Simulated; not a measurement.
Reactions of C4H6BCl (`C#CB(C)CCl`).

Program: an electronic-structure code. Geometries: PBE0-D4/def2-TZVP. ΔE: electronic, gas phase. CCSD(T)/CBS adds triple-zeta CCSD(T) − MP2 to the extrapolated MP2 energy (def2 sets, frozen cores). This one scheme is used for every species, atoms too. Functionals use def2-TZVPP. Open shells (•) are unrestricted, without spin–orbit coupling. Spin–orbit coupling would lower the free atoms: a little for B, C, Cl. Each species was taken in one conformer, which may not be the lowest.

```
                                                   reaction  PBE0-D4 (kJ/mol)  ωB97X-V (kJ/mol)  CCSD(T)/CBS(def2) (kJ/mol)
                                `C#CB(C)CCl` → `C=C1BCC1Cl`                19                26                          43
                `C#CB(C)CCl` + H₂S → `CB(S)CCl` + acetylene               -42               -42                         -43
            `C#CB(C)CCl` + `C=S` → `CB(C=S)CCl` + acetylene                30                31                          29
`C#CB(C)CCl` + `FC[SiH](F)F` → `CB(F)CCl` + `C#C[SiH](F)CF`                17                15                          20
                               `C#CB(C)CCl` → `C=C=C(C)BCl`               -96               -87                         -77
                `C#CB(C)CCl` + NH₃ → `CB(N)CCl` + acetylene               -75               -80                         -78
                              `C#CB(C)CCl` → `CC1=CB(Cl)C1`              -165              -154                        -136
                      `C#CB(C)CCl` → B• + 4 C• + Cl• + 6 H•              4981              4919                        4909
                       `C#CB(C)CCl` + H₂ → `C#CB(C)C` + HCl               -90               -90                         -89
                    `C#CB(C)CCl` + H–F → `C#CB(C)F` + `CCl`              -134              -144                        -133
```

Largest T1 diagnostic: 0.016, for `C=S`.

Wall times of runs on species here (2 to 12 atoms): PBE0-D4/def2-TZVPP single point (20 runs), 0.05 to 10 s each; wB97X-V/def2-TZVPP single point (20 runs), 0.15 to 21 s each; PBE0-D4/def2-TZVP vibrational analysis (15 runs), 0.15 s to 4.4 min each; PBE0-D4/def2-TZVP relaxation (20 runs), 0.15 s to 3.1 min each; CCSD(T)/def2-TZVPP single point (20 runs), 0.1 s to 6.1 min each. They ran on 2 to 4 threads of various AMD EPYC, Arm Neoverse and Intel Xeon processors (where recorded). Some hosts were shared, so the times are rough. The program was a development build.
